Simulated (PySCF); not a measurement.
Isomers of C4H11FSi2. Method used: TDDFT wB97X-D/def2-SVPD, vertical, gas phase, core orbitals frozen in the response (PySCF 2.14.0, density-fitted response routines). Geometries: GFN2-xTB; one conformer of each isolated species. Triplets are in the Tamm–Dancoff approximation.

A. `[C@H]1(F)CC[SiH2]C[SiH2]1`
B. `FC/C(=C\[SiH3])C[SiH3]`
C. `C=CCC[SiH2][SiH2]F`

Lowest singlet levels (six at most, fewer where fewer were computed) with oscillator strengths:

1. 6.41 eV (f 0.043); 7.26 eV (f 0.422); 7.37 eV (f 0.023); 7.47 eV (f 0.024); 7.53 eV (f 0.133); 7.64 eV (f 0.068); T1 4.63 eV
2. 6.15 eV (f 0.427); 6.82 eV (f 0.003); 6.86 eV (f 0.014); 7.59 eV (f 0.020); 7.73 eV (f 0.003); 7.77 eV (f 0.027); T1 4.03 eV
3. 7.61 eV (f 0.001); 7.80 eV (f 0.016); 7.91 eV (f 0.013); 8.09 eV (f 0.066); 8.25 eV (f 0.001); 8.30 eV (f 0.070); T1 7.33 eV

**Question.** Match each spectrum to its molecule.

**Answer.** 1 = C, 2 = B, 3 = A.
- A: S1 at 7.61 eV, HOMO→LUMO (80%); Löwdin shares by element: HOMO carbon 31% or more, silicon 12% or more, fluorine 11% (atoms not listed hold the other 46%); LUMO silicon 39%, carbon 12% or more (atoms not listed hold the other 49%); HOMO -9.67 and LUMO 1.99 eV.
- B: S1 at 6.15 eV, HOMO→LUMO (96%); Löwdin shares by element: HOMO carbon 68% or more, silicon 6% or more (atoms not listed hold the other 25%); LUMO carbon 50% or more, silicon 19% (atoms not listed hold the other 31%); HOMO -9.01 and LUMO 1.12 eV.
- C: S1 at 6.41 eV, HOMO-1→LUMO (61%), HOMO→LUMO (29%); Löwdin shares by element: HOMO carbon 79% (atoms not listed hold the other 21%); LUMO silicon 55%, hydrogen 16% or more (atoms not listed hold the other 29%); HOMO -9.41 and LUMO 0.87 eV.

Timing: 3 timed runs behind this (TDDFT wB97X-D/def2-SVPD; inputs of 18 atoms) took 63 s to 1.9 min of wall time each, on one thread of Arm Neoverse N1 or Intel Xeon Platinum 8488C. The hosts were shared with other jobs, which can slow a run.
